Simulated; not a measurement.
Program: an electronic-structure code. Geometries: PBE0-D4/def2-TZVP. ΔE: electronic, gas phase. CBS: MP2 limit from def2 TZ/QZ plus the TZ coupled-cluster correction, frozen cores. This one scheme is used for every species. Functionals use def2-TZVPP. B3LYP here is the variant with VWN-RPA as its local correlation; programs differ in this. HSE06 is defined as in plane-wave codes. Scalar relativity is left out up to krypton.

`C[NH][ZnH]` + H–F → `[F][ZnH]` + CH₃NH₂  (ligand exchange at a Zn–N bond)

`C[NH][ZnH]`:

```xyz
8

C    -0.263    0.711    0.778
N    -0.070    0.178   -0.550
Zn    0.543   -1.457   -1.025
H    -1.310    0.980    0.980
H     0.018   -0.028    1.534
H     0.347    1.603    0.972
H    -0.324    0.843   -1.263
H     1.058   -2.830   -1.427
```

H–F:

Cartesian coordinates in Å:
```
F -0.159 0.118 0.415
H 0.159 -0.118 -0.415
```

`[F][ZnH]`:

Z-matrix (Å, degrees):
```
Zn
F 1 1.750
H 1 1.507 2 180.0
```

CH₃NH₂:

Cartesian coordinates in Å:
```
C -0.121 -0.400 -0.385
N -0.072 0.501 0.754
H 0.665 -0.250 -1.139
H -1.086 -0.298 -0.886
H -0.052 -1.432 -0.033
H -0.145 1.464 0.450
H 0.812 0.415 1.239
```

```tsv
level	ΔE (kcal/mol)	difference from CCSD(T)/CBS
PBE-D4	-17.4	0.1
r2SCAN0-D4	-18.3	-0.8
BHLYP-D4	-19.5	-2.0
ωB97X-V	-19.2	-1.7
revPBE	-19.1	-1.6
B3LYP	-20.0	-2.5
r2SCAN0	-18.6	-1.1
HSE06	-18.0	-0.5
CCSD/def2-SVP	-20.5	-3.0
HF/def2-QZVPP	-23.9	-6.4
CCSD(T)/CBS	-17.5	0
```

Largest T1 diagnostic among the species: 0.018.

At CCSD(T), def2-SVP lies −2.4 kcal/mol from the extrapolated value and def2-TZVPP +0.7 kcal/mol. Leaving LDA and LC-ωPBE aside and taking each functional with its dispersion term where it has one, the values, not all of them listed here, spread over 3.5 kcal/mol, from B97M-V to revPBE-D4. LDA lies +3.5 kcal/mol from PBE without D4.

Wall-clock times of runs on species here (2 to 8 atoms): CCSD(T)/def2-SVP single point (2 runs), 0.15 to 0.6 s each; PBE0-D4/def2-TZVPP single point (4 runs), 0.15 to 1.6 s each; BHLYP-D4/def2-TZVPP single point (4 runs), 0.2 to 1.6 s each; wB97X-V/def2-TZVPP single point (4 runs), 0.4 to 3.9 s each; CCSD(T)/def2-TZVPP single point (2 runs), 0.25 to 7 s each; PBE0-D4/def2-TZVP vibrational analysis (4 runs), 1.2 to 59 s each. They ran on 2 threads of AMD EPYC 7R13 or Intel Xeon Platinum 8581C (where recorded). Some hosts were shared with other jobs. The program was a development build.
